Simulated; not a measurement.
The gradient vanishes at this geometry of SnHCl (point group C∞v).

```xyz
3

Sn     0.0000     0.0000     0.2340
H      0.0000     0.0000     2.1909
Cl     0.0000     0.0000    -2.4248
```
Charge 0, spin multiplicity 1.

### Question
Minimum or saddle, according to PBE/def2-TZVP with def2 ECPs, restricted?

### Answer
Saddle of order 2, 889i, 889i cm⁻¹. Vibrational wavenumbers (cm⁻¹): 889i, 889i, 218, 1297. The lowest imaginary mode moves mainly H2. Stepping along it and relaxing lowers the energy by 49.3 kcal/mol: the bonds are kept, in a shape that is bent, 93° (that point against this one: Cl–Sn 2.39 against 2.66 Å; H–Sn 1.80 against 1.96 Å; sorted bond angles differing by up to 87°), and the point group is then Cs (minimum).
